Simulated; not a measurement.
Values are calculated unless marked as measured or tabulated.
Question: Ionisation of neutral thorium, [Rn] 6d2 7s2, to Th+, [Rn] 6d1 7s2, under several functionals. Dirac Kohn-Sham, spin-unpolarised, spherical densities, point nucleus; open shells are shared between the two j in proportion to 2j + 1; a radial shooting solver on a logarithmic mesh with Libxc functionals. Known Delta-SCF values: LDA (Slater exchange, VWN5 correlation) 6.334 eV. What does XLYP give, and what is its highest occupied eigenvalue?

Answer: 6.008 eV by Delta-SCF; the 6d5/2 eigenvalue is -2.704 eV. NIST: 6.307 eV (measured).

Beside tabulated values, note that spin-unpolarised runs miss the spin-polarisation part of the exchange energy of open shells.

Time and hardware: 14 timed runs behind this took 0.17 to 0.25 s of wall time each (median 0.19 s), on one thread (processor not recorded).
